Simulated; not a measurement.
Reactions of C2H7FSSi (`C[SiH2]C(F)S`).

Calculated with an electronic-structure code (gas phase, PBE0-D4/def2-TZVP geometries, no zero-point term in ΔE). CCSD(T)/CBS adds triple-zeta CCSD(T) − MP2 to the extrapolated MP2 energy (def2 sets, frozen cores). This one scheme is used for every species, atoms too. DFT in def2-TZVPP. Open shells (•) are unrestricted, without spin–orbit coupling. Spin–orbit coupling would lower the free atoms: a little for C, F, S, Si. Elements past krypton have def2 core potentials. Bonds to Br, Sn, Te are less sure, by a few kJ/mol each and by 10 to 20 or more in all where they break to atoms, as the def2 sets lack core-valence functions. Scalar relativity is left out up to krypton. One conformer a species, not always the lowest.

```
                                                                reaction  r2SCAN-D4 (eV)  B2PLYP (eV)  CCSD/CBS(def2) (eV)
                            `C[SiH2]C(F)S` → 2 C• + F• + 7 H• + S• + Si•           43.22        42.49                42.50
               `C[SiH2]C(F)S` + `[F][SnH3]` → `C[SiH2][SnH2][F]` + `FCS`           -0.43        -0.45                -0.47
                            `C[SiH2]C(F)S` + HBr → `C[SiH2]C(F)Br` + H₂S            0.09         0.07                 0.08
            `C[SiH2]C(F)S` + `[SiH3][TeH]` → `C[SiH2][Te][SiH3]` + `FCS`           -0.82        -0.82                -0.86
                               `C[SiH2]C(F)S` + H₂O → `C[SiH2]O` + `FCS`           -1.06        -1.15                -1.08
`C[SiH2]C(F)S` + `C1O[SiH2][SiH2]1` → `C[SiH]1CO[SiH2]1` + `FC([SiH3])S`            0.03         0.02                 0.03
                   `C[SiH2]C(F)S` + `[SiH3]S` → `C[SiH2]S[SiH3]` + `FCS`           -0.84        -0.83                -0.84
                                           `C[SiH2]C(F)S` → `FCSC[SiH3]`            0.41         0.38                 0.38
                           `C[SiH2]C(F)S` + `BN` → `BNC(F)S` + `C[SiH3]`            0.42         0.39                 0.42
                                       `C[SiH2]C(F)S` → `FCS` + `C[SiH]`            2.50         2.22                 2.26
```

(1) Give the CCSD(T)/CBS values in the same order. (Estimate.)

Largest T1 diagnostic: 0.014, for `[F][SnH3]`.

Results:

(1) The calculation gave: 43.10, -0.45, 0.08, -0.86, -1.03, 0.03, -0.83, 0.38, 0.42, 2.31 eV.

Wall times of runs on species here (2 to 13 atoms): PBE0-D4/def2-TZVPP single point (21 runs), 0.2 to 7 s each on 2 to 4 threads; r2SCAN-D4/def2-TZVPP single point (21 runs), 0.45 to 9 s each on 2 to 4 threads; PBE0-D4/def2-TZVP relaxation (21 runs), 0.6 to 82 s each on 2 to 4 threads, plus one NVIDIA H100 GPU for one of the runs; CCSD(T)/def2-TZVPP single point (21 runs), 0.3 s to 4.3 min each on 2 to 4 threads, plus one NVIDIA H100 GPU for one of the runs; PBE0-D4/def2-TZVP vibrational analysis (16 runs), 0.8 s to 3.7 min each on 2 to 4 threads. They ran on various AMD EPYC, Arm Neoverse and Intel Xeon processors (where recorded). Some hosts and some GPUs were shared with other jobs. The program was a development build.
